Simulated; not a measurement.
Polarisabilities and homonuclear dispersion coefficients (atomic units). Method: scalar-relativistic Kohn-Sham, PBE, spin-polarised, spherical densities, finite nucleus; open shells are filled with parallel spins first (spin-orbit coupling, left out, can overturn this in heavy ions); Fermi nuclear charge, rms radius of each element as measured or else 0.836 A^(1/3) + 0.57 fm; computed with a radial shooting solver on a logarithmic mesh with Libxc functionals. Response by self-consistent Sternheimer equations with the Hartree and adiabatic LDA kernel, the relativistic mass of each level held fixed and spin-orbit coupling left out. For heavy and open-shell atoms this level of theory can miss by tens of per cent. "Uncoupled" leaves out the induced potential. Quadrupole and octupole values are given only where no p, d or f shell is open.

species,configuration,alpha1 (bohr^3),"alpha1, uncoupled",alpha2 (bohr^5),alpha3 (bohr^7),C6,C8,recommended alpha1
Sb,[Kr] 4d10 5s2 5p3,47.91,72.77,-,-,525.0,-,43 +/- 2
K,[Ar] 4s1,281.9,325.5,6617,227200,3719,510600,289.7 +/- 0.3
B,[He] 2s2 2p1,24.28,35.41,-,-,118.4,-,20.5 +/- 0.1
Pa3+,[Rn] 5f2,12.62,26.45,-,-,81.51,-,-
Ac2+,[Rn] 7s1,52.08,73.34,6041,10730,481.4,41060,-
As+,[Ar] 3d10 4s2 4p2,16.65,25.57,-,-,101.0,-,-
Pu3+,[Rn] 5f5,9.712,20.62,-,-,-,-,-
B2+,[He] 2s1,6.570,7.731,7.515,31.73,8.535,77.40,-

Recommended values: Schwerdtfeger and Nagle, table of static dipole polarisabilities (2023 update), measured or computed.

Timing: 8 timed runs behind this needed 0.11 to 3.8 s of wall time each (median 1.3 s), on one thread (processor not recorded).
